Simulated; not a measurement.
All-electron atom: Fm+ in [Hg] 5f13 6p5 7s1 (not the ground configuration).

Calculated with a radial shooting solver on a logarithmic mesh with Libxc functionals: non-relativistic Kohn-Sham, PBE, spin-polarised, spherical densities, point nucleus; open shells are filled with parallel spins first (spin-orbit coupling, left out, can overturn this in heavy ions); relativity is left out, which matters for an element this heavy.

Energy parts (Ry):
part                        energy
total                  -62574.2784
kinetic                 62562.6753
electron-nucleus      -148496.9629
Hartree                 24360.0739
exchange-correlation    -1000.0647

Orbitals (lengths in bohr, moments of r in powers of bohr):
orbital  occ.  eigenvalue (Ry)       <r^4>
1s up       1        -8779.625   2.341e-07
1s down     1        -8779.622   2.341e-07
2s up       1        -1548.438  0.00003613
2s down     1        -1548.436  0.00003613
2p up       3        -1502.430  0.00002228
2p down     3        -1502.427  0.00002228
3s up       1        -400.6020    0.001132
3s down     1        -400.5870    0.001132
3p up       3        -377.6665   0.0009730
3p down     3        -377.6521   0.0009730
3d up       5        -334.8077   0.0006097
3d down     5        -334.7966   0.0006096
4s up       1        -105.1216     0.02055
4s down     1        -105.1136     0.02055
4p up       3        -94.21093     0.02075
4p down     3        -94.20239     0.02074
4d up       5        -73.77963     0.02060
4d down     5        -73.76997     0.02059
4f up       7        -45.20671     0.01865
4f down     7        -45.19341     0.01864
5s up       1        -22.88292      0.3359
5s down     1        -22.83543      0.3354
5p up       3        -18.43763      0.3969
5p down     3        -18.38865      0.3961
5d up       5        -10.54742      0.6117
5d down     5        -10.49442      0.6094
5f up       7         -1.30451       3.946
5f down     6         -1.23784       3.904
6s up       1         -3.26515       10.18
6s down     1         -3.18183       10.23
6p up       3         -2.09379       18.18
6p down     2         -2.01227       18.37
7s up       1         -0.59829       552.5

The highest occupied level is 7s up at -8.140 eV. Virial ratio -V/T = 2.00019. The density falls to 0.001 e/bohr^3 at r = 4.62 bohr. Summed over all electrons, <r^2> = 73.90 bohr^2, which gives a Langevin (diamagnetic) susceptibility term of -58.5 x 10^-6 cm^3/mol. The spin density at the nucleus is 10.60 e/bohr^3 (1s -0.09, 2s -0.06, 3s -0.13, 4s -0.02, 5s -0.45, 6s 0.02, 7s 11.33). The electron density at the nucleus is 7.238e+05 e/bohr^3.

The run behind this took 0.27 s of wall time on one thread (processor not recorded).
